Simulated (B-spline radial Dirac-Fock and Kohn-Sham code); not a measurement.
**Characteristic X-ray lines: Pa**

System: neutral protactinium, [Rn] 5f2 6d2 7s1 (not the ground configuration).

Input of the calculation (task.json; shells as n, l, electrons):

```json
{"items": [{
  "Z": 91,
  "q": 0,
  "cfg": [[1, 0, 2], [2, 0, 2], [2, 1, 6], [3, 0, 2], [3, 1, 6], [3, 2, 10], [4, 0, 2], [4, 1, 6], [4, 2, 10], [4, 3, 14], [5, 0, 2], [5, 1, 6], [5, 2, 10], [5, 3, 2], [6, 0, 2], [6, 1, 6], [6, 2, 2], [7, 0, 1]],
  "A": 231,
  "rrms": 5.6995,
  "do": ["binding"]
}]}
```

Command: `python xray_run.py task.json out`

The computed values come from a radial atomic solver: Dirac-Fock (average of configuration) total-energy differences with a finite nucleus, the Breit interaction including its frequency dependence, and self-energy and vacuum-polarisation corrections. A line energy is the difference of two single-hole energies; the list is a selection of electric-dipole transitions between resolved j subshells. The model has no electron correlation.

| line | energy (eV) | wavelength (Å) |
| --- | --- | --- |
| Kβ2' | 111581.5 | 0.11112 |
| Kβ2'' | 111364.4 | 0.11133 |
| Kβ1 | 108412.9 | 0.11436 |
| Kβ3 | 107582.6 | 0.11525 |
| Kα1 | 95863.1 | 0.12933 |
| Kα2 | 92280.5 | 0.13436 |
| Lγ4 | 20915.8 | 0.59278 |
| Lγ6 | 20212.5 | 0.61340 |
| Lγ3 | 20102.0 | 0.61678 |
| Lγ2 | 19884.9 | 0.62351 |
| Lγ1 | 19561.4 | 0.63382 |
| Lγ5 | 18921.3 | 0.65526 |
| Lβ3 | 16933.5 | 0.73218 |
| Lβ1 | 16702.7 | 0.74230 |
| Lβ5 | 16637.3 | 0.74522 |
| Lβ7 | 16417.8 | 0.75518 |
| Lβ4 | 16103.1 | 0.76994 |
| Lβ2 | 16018.8 | 0.77399 |
| Lβ15 | 15978.8 | 0.77593 |
| Lβ6 | 15338.7 | 0.80831 |
